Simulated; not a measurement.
Cost and result up the ladder for BMe2(NH2) (C2H8BN) (12 atoms). Total charge 0; singlet. Geometry: PBE0-D4/def2-SVP.

```
atom    x (Å)    y (Å)    z (Å)
  B1   0.1921  -0.0145   0.0346
  C2  -0.4995  -1.0000  -0.9944
  C3  -0.6626   1.0808   0.7947
  N4   1.5686  -0.1100   0.2710
  H5   0.1823  -1.7413  -1.4416
  H6  -0.9615  -0.4280  -1.8184
  H7  -1.3265  -1.5487  -0.5112
  H8  -0.0776   1.7244   1.4713
  H9  -1.4579   0.5997   1.3907
 H10  -1.1837   1.7339   0.0730
 H11   2.1626  -0.7924  -0.1818
 H12   2.0638   0.4959   0.9121
```

The program on 2 threads of Arm Neoverse V2 on a shared host. Times are rough, and most runs start from the orbitals of an earlier one. PBE0-D4/def2-TZVP serves as the yardstick here, not as an exact answer. Differences are given only for rows in sets of like size (and for xTB, whose basis is part of the method), since another set adds its own error. Binding counts from free atoms at the same level (B doublet, C triplet, N quartet, H doublet; other spins of the atoms weren't run), without zero-point energy or a counterpoise term.

Correlated methods freeze 4 core orbitals.

Correlated methods converge slowly with the basis.

```
                         level  functions  wall time
                     HF/STO-3G         28      0.1 s
                  HF/def2-TZVP        172     0.75 s
               PBE-D4/def2-SVP         96     0.95 s
              PBE0-D4/def2-SVP         96        1 s
            BHLYP-D4/def2-TZVP        172      1.9 s
             PBE0-D4/def2-TZVP        172      1.9 s
PBE-D4/def2-TZVP (with forces)        172        2 s
           r2SCAN-D4/def2-TZVP        172      2.8 s
          r2SCANh-D4/def2-TZVP        172      3.1 s
             CCSD(T)/def2-TZVP        172       31 s
```

**Question.** Estimate what each level gives for the binding energy per atom (eV).

**Answer.** 
```json
{"level": "HF/STO-3G", "binding energy per atom (eV)": "3.75", "difference from PBE0-D4/def2-TZVP (eV)": "–"}
{"level": "HF/def2-TZVP", "binding energy per atom (eV)": "3.03", "difference from PBE0-D4/def2-TZVP (eV)": "-1.01"}
{"level": "PBE-D4/def2-SVP", "binding energy per atom (eV)": "4.11", "difference from PBE0-D4/def2-TZVP (eV)": "–"}
{"level": "PBE0-D4/def2-SVP", "binding energy per atom (eV)": "4.06", "difference from PBE0-D4/def2-TZVP (eV)": "–"}
{"level": "BHLYP-D4/def2-TZVP", "binding energy per atom (eV)": "3.94", "difference from PBE0-D4/def2-TZVP (eV)": "-0.09"}
{"level": "PBE0-D4/def2-TZVP", "binding energy per atom (eV)": "4.03", "difference from PBE0-D4/def2-TZVP (eV)": "0.00"}
{"level": "PBE-D4/def2-TZVP (with forces)", "binding energy per atom (eV)": "4.08", "difference from PBE0-D4/def2-TZVP (eV)": "0.05"}
{"level": "r2SCAN-D4/def2-TZVP", "binding energy per atom (eV)": "4.02", "difference from PBE0-D4/def2-TZVP (eV)": "-0.01"}
{"level": "r2SCANh-D4/def2-TZVP", "binding energy per atom (eV)": "4.00", "difference from PBE0-D4/def2-TZVP (eV)": "-0.03"}
{"level": "CCSD(T)/def2-TZVP", "binding energy per atom (eV)": "3.87", "difference from PBE0-D4/def2-TZVP (eV)": "-0.16"}
```
